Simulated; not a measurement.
Relaxations of different proposals for one formula. [SeH3]+. Multiplicity 1 throughout.

Calculation: frozen-core CCSD(T)/def2-TZVP, restricted.

|  | start | first stationary point | final structure | point group | ΔE (kcal/mol) |
|---|---|---|---|---|---|
| A | trigonal planar | first-order saddle (D3h; trigonal planar; against the end: sorted bond angles differing by up to 27°) | same bonds, pyramidal, angles summing to 279° | C3v | 0.0 |
| B | pyramidal, angles summing to 284° | minimum | same bonds, pyramidal, angles summing to 279° | C3v | 0.0 |
| C | T-shaped | first-order saddle (D3h; trigonal planar; against the end: sorted bond angles differing by up to 27°) | same bonds, pyramidal, angles summing to 279° | C3v | 0.0 |

A symmetric start tends to keep its symmetry and may stop on a saddle point; such points were followed down their imaginary modes. ΔE is the electronic energy of the final structure above the lowest one found. Bonds are judged by distance (1.2 times the sum of covalent radii, 1.32 for bridging hydrogen, 1.5 where pieces are held stiffly; atoms across a flat four-ring of two O, N, S or halogen bridges, and doubly bridged s-block atoms, are not joined). A few starts can't show that the lowest structure is among them.
